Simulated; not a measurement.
Question: Successive ionisation energies (eV) of one element, from differences of total energies of ions in their ground configurations, starting at charge 44: 2233.8, 2311.3, 2410.3, 2490.9, 2572.2, 2654.5, 2737.5, 2821.3, 2905.9, 3306.9, 3384.0, 3461.5, 3539.2, 3617.0, 3716.8, 3797.0, 3877.5, 3958.2, 4038.9, 4352.3, 4427.8, 4501.8. Calculated with a radial shooting solver on a logarithmic mesh with Libxc functionals: non-relativistic Kohn-Sham, TPSS, spin-polarised, spherical densities, point nucleus; open shells are filled with parallel spins first (spin-orbit coupling, left out, can overturn this in heavy ions); meta-GGA in the generalised Kohn-Sham scheme; relativity is left out, which matters for an element this heavy. Which element is it?

Answer: Einsteinium (Z = 99). The first species listed is Es44+ in [Kr] 4d10 4f9, the last Es65+ in [Ar] 3d10 4s2 4p4.

Timing: 23 timed runs behind this took 0.13 to 0.17 s of wall time each (median 0.15 s), on one thread (processor not recorded).
